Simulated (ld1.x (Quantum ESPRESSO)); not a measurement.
**Building the ultrasoft potential for gallium (PBEsol, non-relativistic).**

gallium, ultrasoft, made with ld1.x (Quantum ESPRESSO) 7.5 (PBEsol, non-relativistic). Core [Ar], reference 3d10 4s2 4p1. Waves: 4s (bound): rcut 2.05, rcutus 2.40 bohr; 4s channel at 2.45 Ry: rcut 2.05, rcutus 2.40 bohr; 4p (bound): rcut 2.30, rcutus 2.50 bohr; 4p channel at 3.95 Ry: rcut 2.30, rcutus 2.50 bohr; 3d (bound): rcut 0.75, rcutus 0.90 bohr; 3d channel at -0.95 Ry: rcut 0.75, rcutus 0.90 bohr; 4f channel at 0.25 Ry: rcut 2.10, rcutus 2.40 bohr. Local part: all-electron potential smoothed inside 2.45 bohr (lloc = -2). Core correction: Bessel-smoothed model core inside 0.50 bohr. Augmentation charge: PSQ, radius 0.70 bohr.

Question: Does the generator finish with these settings?

Answer: No. ld1.x (Quantum ESPRESSO) 7.5 stopped with "find_q: too many iterations": no Bessel wave vectors were found that match the logarithmic derivative at the chosen radius.

Time and hardware: the run behind this lasted 0.15 s of wall time on one thread (processor not recorded).
